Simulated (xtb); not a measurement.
xtb input:

```bash
xtb mol.xyz --gfn 2 --ohess tight --chrg 1 --uhf 1
```
mol.xyz:
```
3

Mg    -0.01156954    -0.03811977    -0.03288480
Cl     1.49460668     0.39548767    -1.42689494
Cl    -1.52460114    -0.35036917     1.44199949
```

**Question.** What final total energy does it print?

**Answer.** -9.19713 Eh (GFN2-xTB).
